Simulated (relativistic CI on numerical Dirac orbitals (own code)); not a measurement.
Level scheme of Ds¹⁰³⁺

Computed by Dirac-Coulomb-Breit CI, KLI orbitals optimised for each configuration, QED by a radiative potential, unscaled Slater integrals (own radial code, finite nucleus).

Configurations in the expansion (outside the closed core 1s2): 2s²2p³, 2s2p⁴, 2p⁵, 2s²2p²3s, 2s²2p²3p, 2s²2p²3d, 2p⁴3s, 2p⁴3p, 2s2p³3s, 2p⁴3d, 2s²2p²4s, 2s2p³3p, 2s²2p²4p, 2s²2p3s², 2s²2p²4d, 2s2p³3d, 2s²2p²4f, 2s²2p3s3p, 2s²2p3s3d, 2s²2p²5s, 2s²2p3p², 2s²2p²5p, 2s²2p²5d, 2s²2p²5f, 2s²2p²5g, 2s²2p3p3d, 2s²2p3d², 2s2p²3s², 2s2p³4s, 2s2p³4p, 2s2p²3s3p, 2s2p³4d, 2s2p³4f, 2s2p²3s3d, 2s2p²3p², 2s2p²3p3d. Levels of other configurations are missing.

| No. | Configuration | Term | J | E (Ry) | % | Lifetime (s) | jj configuration (%) |
| --- | --- | --- | --- | --- | --- | --- | --- |
| 41 | 2p²(1S)4f | ²F° | 7/2 | 2187.62 | 39 | 5.95e-16 | 2p1/2^2 4f7/2 (100) |
| 42 | 2s2p⁴(3P) | ⁴P | 1/2 | 2292.85 | 43 | 6.49e-16 | 2s 2p3/2^4 (100) |
| 43 | 2p²(3P)3p | ⁴D° | 5/2 | 2331.63 | 50 | 6.97e-15 | 2p1/2 2p3/2 3p3/2 (100) |
| 44 | 2p²(1D)3p | ²P° | 1/2 | 2331.93 | 38 | 6.89e-15 | 2p1/2 2p3/2 3p3/2 (100) |
| 45 | 2p²(1D)3p | ²F° | 7/2 | 2332.07 | 66 | 6.79e-15 | 2p1/2 2p3/2 3p3/2 (100) |
| 46 | 2p²(3P)3p | ²D° | 3/2 | 2332.10 | 52 | 6.79e-15 | 2p1/2 2p3/2 3p3/2 (100) |
| 47 | 2p²(3P)3p | ⁴S° | 3/2 | 2335.81 | 36 | 7.04e-15 | 2p1/2 2p3/2 3p3/2 (100) |
| 48 | 2p²(1D)3p | ²D° | 5/2 | 2336.08 | 68 | 6.79e-15 | 2p1/2 2p3/2 3p3/2 (100) |
| 49 | 2p²(1D)3p | ²P° | 1/2 | 2339.67 | 87 | 5.71e-15 | 2p1/2 2p3/2 3p3/2 (100) |
| 50 | 2p⁵ | ²P° | 1/2 | 2343.29 | 100 | 3.30e-16 | 2p1/2 2p3/2^4 (100) |
| 51 | 2p²(3P)3d | ⁴F | 5/2 | 2343.49 | 47 | 1.03e-15 | 2p1/2 2p3/2 3d3/2 (100) |
| 52 | 2p²(3P)3d | ⁴F | 3/2 | 2343.85 | 43 | 2.83e-16 | 2p1/2 2p3/2 3d3/2 (100) |
| 53 | 2p²(1D)3d | ²G | 7/2 | 2344.44 | 59 | 2.10e-15 | 2p1/2 2p3/2 3d3/2 (100) |
| 54 | 2p²(3P)3d | ⁴D | 1/2 | 2345.07 | 73 | 3.90e-16 | 2p1/2 2p3/2 3d3/2 (100) |
| 55 | 2p²(3P)3d | ²D | 5/2 | 2345.92 | 39 | 8.40e-17 | 2p1/2 2p3/2 3d3/2 (100) |
| 56 | 2p²(1D)3d | ²D | 3/2 | 2346.34 | 48 | 8.90e-17 | 2p1/2 2p3/2 3d3/2 (100) |
| 57 | 2p²(1D)3d | ²P | 1/2 | 2347.81 | 40 | 8.81e-17 | 2p1/2 2p3/2 3d3/2 (100) |
| 58 | 2p²(3P)5s | ⁴P | 1/2 | 2367.54 | 45 | 1.31e-15 | 2p1/2^2 5s (100) |
| 59 | 2p²(1S)5p | ²P° | 1/2 | 2370.32 | 48 | 1.59e-15 | 2p1/2^2 5p1/2 (100) |
| 60 | 2s2p³(2P°)<3P°>3p | ⁴D | 7/2 | 2373.50 | 51 | 7.43e-15 | 2s 2p3/2 3p3/2 (99) |
| 61 | 2s2p³(2P°)<3P°>3p | ²P | 3/2 | 2375.24 | 33 | 9.87e-16 | 2s 2p3/2 3p3/2 (100) |
| 62 | 2s2p³(2P°)<3P°>3p | ⁴P | 5/2 | 2377.52 | 39 | 1.06e-15 | 2s 2p3/2 3p3/2 (99) |
| 63 | 2s2p³(2P°)<3P°>3p | ²P | 1/2 | 2378.48 | 42 | 5.97e-16 | 2s 2p3/2 3p3/2 (100) |
| 64 | 2s2p³(2P°)<3P°>3d | ⁴D° | 5/2 | 2385.55 | 29 | 9.53e-16 | 2s 2p3/2 3d3/2 (100) |
| 65 | 2s2p³(2P°)<3P°>3d | ²F° | 7/2 | 2386.20 | 30 | 1.71e-15 | 2s 2p3/2 3d3/2 (100) |
| 66 | 2s2p³(2P°)<3P°>3d | ⁴D° | 3/2 | 2386.52 | 30 | 5.16e-16 | 2s 2p3/2 3d3/2 (100) |
| 67 | 2s2p³(2P°)<1P°>3p | ²D | 5/2 | 2386.59 | 34 | 4.40e-16 | 2s 2p3/2 3p3/2 (95) |
| 68 | 2p²(3P)3d | ⁴D | 7/2 | 2387.03 | 48 | 1.31e-14 | 2p1/2 2p3/2 3d5/2 (99) |
| 69 | 2s2p³(2P°)<3P°>3d | ⁴P° | 1/2 | 2387.64 | 46 | 1.02e-15 | 2s 2p3/2 3d3/2 (100) |
| 70 | 2p²(1D)3d | ²G | 9/2 | 2387.64 | 66 | 2.61e-13 | 2p1/2 2p3/2 3d5/2 (100) |

Energies count from the lowest computed level; ° marks odd parity; lifetimes are radiative, by E1, M1, E2, M2 decay to levels of this space only. Percentages are summed over parent terms; the parents shown are those of the largest component, closed shells are left out there, and <> holds an intermediate term. Filled j subshells are mostly left out of the jj labels.

The mean weight of the leading LS term, summed over parents, in these 30 levels is 49 %, and that of the leading jj configuration (from the same eigenvectors) 100 %, so jj coupling describes them better and the LS labels are nominal.

At this charge energies of transitions that change n are usually good to better than 1 %, and those within a shell (Δn = 0) to a few per cent.

LS names give the leading component of a level, which can be under half, so a name can repeat, a term be missing and a line seem to break the LS rules.

Timing: the run behind this took 2.1 s (wall time) on one thread (processor not recorded).
